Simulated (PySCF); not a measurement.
A side-by-side comparison of computed properties.

First species: C7H10O2S.
SMILES: `CCCC1=CC=CS1(=O)=O`

Second species: C7H10O2S.
SMILES: `C#C[C@@H]1CS(=O)(=O)C[C@@H]1C`

Levels: PBE0/pcSseg-1 for HOMO energy, LUMO energy and HOMO–LUMO gap. Geometries: GFN2-xTB. Each structure is a single optimised conformer of the isolated species, non-relativistic unless stated. Electronic properties by PySCF.

Dipoles, sizes and rotational constants follow the conformer. The torsions of the flexible species, by atom-mapped SMILES:
- `[CH3:1][CH2:2][CH2:3][C:4]1=[CH:5][CH:6]=[CH:7][S:8]1(=[O:9])=[O:10]`: C1–C2–C3–C4 -62°, C2–C3–C4–C5 123°

The conformers of `C#C[C@@H]1CS(=O)(=O)C[C@@H]1C` aren't listed.

Values for the first species:

* HOMO energy: -7.42 eV
* LUMO energy: -2.25 eV
* HOMO–LUMO gap: 5.17 eV

**Question.** Estimate the same properties for the second species, and the change in each.

**Answer.** 
```
     property     first    second  second less first
  HOMO energy  -7.42 eV  -8.05 eV           -0.63 eV
  LUMO energy  -2.25 eV   0.49 eV           +2.74 eV
HOMO–LUMO gap   5.17 eV   8.54 eV           +3.37 eV
```

Of two timed runs behind this (PBE0/pcSseg-1 NMR shielding; inputs of 20 atoms), the shorter took 78 s of wall time and the longer 86 s, on one thread (processor not recorded).
